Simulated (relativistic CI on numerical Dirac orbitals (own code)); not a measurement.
Forbidden transitions in Rg CVIII

These numbers are calculated, not measured: Dirac-Coulomb-Breit CI, KLI orbitals optimised for each configuration, QED by a radiative potential, unscaled Slater integrals (own radial code, finite nucleus).

Configurations in the expansion (outside the closed core 1s2): 2s², 2s2p, 2p², 2p3s, 2p3p, 2s3s, 2s3p, 2s3d, 2s4s, 2s4p, 2s4d, 2s4f, 3s², 3s3p, 3p². Levels of other configurations are missing.

```tsv
λ vac (nm)	Lower	Upper	Type	A (s⁻¹)	gf	Branching (%)
0.02920	2s2p ³P°1 [3]	2s4f ³F°3 [41]	E2	6.31e+13	5.65e-03	3.0
0.02940	2s2p ³P°0 [2]	2s4p ³P°2 [35]	E2	5.57e+12	3.61e-04	2.2
0.02943	2s2p ³P°1 [3]	2s4p ³P°2 [35]	E2	8.29e+12	5.38e-04	3.3
0.03543	2s² ¹S0 [1]	2s3d ¹D2 [26]	E2	2.57e+14	2.42e-02	2.9
0.03653	2s2p ³P°0 [2]	2s3p ³P°2 [19]	E2	8.78e+12	8.78e-04	4.7
0.03657	2s2p ³P°1 [3]	2s3p ³P°2 [19]	E2	1.33e+13	1.34e-03	7.2
0.03917	2s2p ³P°2 [5]	2s4f ³F°4 [43]	E2	8.50e+13	1.76e-02	4.3
0.03937	2s2p ¹P°1 [6]	2s4f ¹F°3 [44]	E2	7.20e+13	1.17e-02	3.7
0.03974	2s2p ³P°2 [5]	2s4p ³P°2 [35]	E2	5.31e+12	6.29e-04	2.1
0.05398	2s2p ³P°2 [5]	2s3p ³P°2 [19]	E2	1.33e+13	2.90e-03	7.1
0.05438	2s2p ¹P°1 [6]	2s3p ³P°2 [19]	E2	5.51e+12	1.22e-03	3.0
0.06290	2s2p ³P°2 [5]	2s3p ³P°0 [14]	E2	2.98e+13	1.77e-03	75.3
0.06344	2s2p ¹P°1 [6]	2s3p ³P°0 [14]	M1	5.12e+12	3.09e-04	12.9
0.11297	2s2p ³P°0 [2]	2s2p ³P°2 [5]	E2	1.19e+11	1.13e-04	2.2
0.11337	2s2p ³P°1 [3]	2s2p ³P°2 [5]	E2	1.78e+11	1.71e-04	3.3
0.11337	2s2p ³P°1 [3]	2s2p ³P°2 [5]	M1	4.98e+12	4.79e-03	93.4
```

Terms are leading LS components. Brackets give the number of a level in order of energy, since labels repeat. The list gives strong lines, with weight on those to low levels, among the lowest 48 of 58 levels, so that lines to higher ones, which can be the strongest, are missing. Levels whose partners in the same complex of configurations lie outside the list can be far off, and so can their lines. Rates are taken at the computed energies, electric ones in the length gauge.

At this charge energies of transitions that change n are usually good to better than 1 %, and those within a shell (Δn = 0) to a few per cent.

LS names give the leading component of a level, which can be under half, so a name can repeat, a term be missing and a line seem to break the LS rules.

Run time: the calculation behind this needed 0.75 s on one thread (processor not recorded).
